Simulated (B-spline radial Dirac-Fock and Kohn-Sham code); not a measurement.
# Sg⁶⁺: non-radiative channels of the 4f7/2 vacancy

System: Sg⁶⁺ in the configuration [Rn] 5f14 (predicted ground configuration).

These are calculated numbers from a radial B-spline solver; the model is one-electron (LDA, Dirac) transition rates at Dirac-Fock energies. Kinetic energies are configuration averages from the vacuum level; the two-hole energies are estimated from single-hole states.

```
transition  kinetic energy (eV)  width (meV)  share (%)
   N7-O1O7                31.08          103        8.0
   N7-O3O4                77.90         63.6        5.0
   N7-O3O5                100.8          114        8.9
   N7-O2O7                128.9         84.5        6.6
   N7-O3O7                272.0          146       11.4
   N7-O4O7                415.7          130       10.1
   N7-O5O7                438.2          167       13.0
   N7-O6O7                605.0          156       12.1
   N7-O7O7                609.1          162       12.6
   N7-O7P3                610.3         23.8        1.9
```

The listed channels hold 90 % of the non-radiative rate. Summed by principal shells, of 1.28 eV in all: NOO 93.6 %, NOP 6.4 %.
